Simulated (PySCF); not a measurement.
## Ionisation energy of Bk⁷⁸⁺ by level of theory

Bk⁷⁸⁺ [Ar] 3d1 (2D) → Bk⁷⁹⁺ [Ar] (1S), as a difference of total energies. Calculation: PySCF 2.14, in an even-tempered Gaussian basis (16 s from 27 bohr⁻², ratio 2.5; 13 p from 36 bohr⁻², ratio 2.5; 7 d from 36 bohr⁻², ratio 2.5; 4 f from 120 bohr⁻², ratio 2.7; 3 g from 190 bohr⁻², ratio 2.7); scalar relativity by spin-free X2C-1e. Correlated levels: outer shells: [Ne] frozen; virtual orbitals above 40 to 60 times the deepest correlated orbital energy dropped. The calculations carry no spin-orbit coupling.

```
                method  ionisation energy (eV)
                   UHF                 10321.7
                   LDA                 10321.0
                   PBE                 10323.9
                  PBE0                 10323.7
                r2SCAN                 10325.0
                 B3LYP                 10324.7
                  BLYP                 10325.0
    MP2 (outer shells)                 10321.6
SCS-MP2 (outer shells)                 10321.5
```

A first-order spin-orbit estimate (lowest level to lowest level, LS coupling) adds 161.0 eV.

Breit and QED terms and the two-electron picture change are absent.

First order in ζ underestimates the shift of j = l − 1/2 levels at high Z.

For comparison: 10480 ± 120 eV (theoretical estimate listed by NIST; NIST Atomic Spectra Database, ionization energies).
